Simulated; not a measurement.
Reactions of GeH8Si2, SMILES `[SiH3][GeH2][SiH3]`.

Calculated with an electronic-structure code (gas phase, PBE0-D4/def2-TZVP geometries, no zero-point term in ΔE). CBS: MP2 limit from def2 TZ/QZ plus the TZ coupled-cluster correction, frozen cores. def2 core potentials past Kr. For Br, Ga, Ge, Te outer-core shells are correlated without core-valence functions, which leaves a few kJ/mol of doubt a bond. Scalar relativity is left out up to krypton. One conformer a species, not always the lowest.

Order these by ΔE at CCSD(T)/CBS, lowest first. (An estimate is asked.)
A. `[SiH3][GeH2][SiH3]` + `C#COC(C)O` → `C#[C][GeH2][SiH3]` + `CC(O)O[SiH3]`
B. `[SiH3][GeH2][SiH3]` + `O=CC(F)[TeH]` → `O=[CH][GeH2][SiH3]` + `FC([SiH3])[TeH]`
C. `[SiH3][GeH2][SiH3]` + `[OH][Ga]([Br])[Br]` → `[SiH3][O][Ga]([Br])[Br]` + `[SiH3][GeH3]`
D. `[SiH3][GeH2][SiH3]` + `[CH3][Zn][CH](F)S` → `F[SiH2][GeH2][SiH3]` + `[CH3][Zn][CH2]S`
E. `[SiH3][GeH2][SiH3]` + `O[BH][AlH2]` → `[AlH2][BH]O[SiH3]` + `[SiH3][GeH3]`
F. `[SiH3][GeH2][SiH3]` + `NBS` → `[SiH3]NBS` + `[SiH3][GeH3]`

D (-211.1 kJ/mol), A (-166.5 kJ/mol), C (-75.1 kJ/mol), E (-57.3 kJ/mol), F (-20.1 kJ/mol), B (+53.0 kJ/mol).

Largest T1 diagnostic: 0.015, for `O=[CH][GeH2][SiH3]`.

Wall-clock times of runs on species here: PBE0-D4/def2-TZVP vibrational analysis (12 runs), 17 s to 6.3 min each. They ran on 2 to 4 threads of various AMD EPYC, Arm Neoverse and Intel Xeon processors (where recorded), plus one NVIDIA H100 GPU for one of the runs. Some shared hosts and GPUs; development build.
